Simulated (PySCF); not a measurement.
C₂H₃BBrCl, SMILES C=CB(Cl)Br. Heavy atoms are numbered as in [B:1]([Cl:2])([Br:3])[CH:4]=[CH2:5]. Hydrogens are named by the atom that carries them.

The structure is a stationary point at PBE0-D3(BJ)/def2-SVP. The structure was generated by enumeration, and PubChem lists no compound with its InChIKey, so it may never have been made. The values are those of a single conformer.

Calculation: CAM-B3LYP/def2-TZVP run with PySCF.

ESP charges are fitted to the potential on shells at 1.4 to 2.0 van der Waals radii. Atomic charges (e), one atom of each kind:

```tsv
atom	IAO	ESP fit	meta-Löwdin
B1	0.12	0.10	0.12
Cl2	-0.06	-0.08	-0.06
Br3	-0.03	-0.08	-0.07
C4 (CH)	-0.29	-0.03	-0.22
C5 (CH2)	-0.21	-0.34	-0.16
H on C4	0.16	0.09	0.13
H on C5	0.16	0.18	0.13
```

Computed Mayer and Wiberg (Löwdin basis) orders of the bonds:
| bond | Mayer | Wiberg |
|---|---|---|
| B1–Cl2 | 1.32 | 2.15 |
| B1–Br3 | 1.30 | 2.03 |
| B1–C4 | 1.11 | 1.30 |
| C4–C5 | 1.80 | 2.07 |
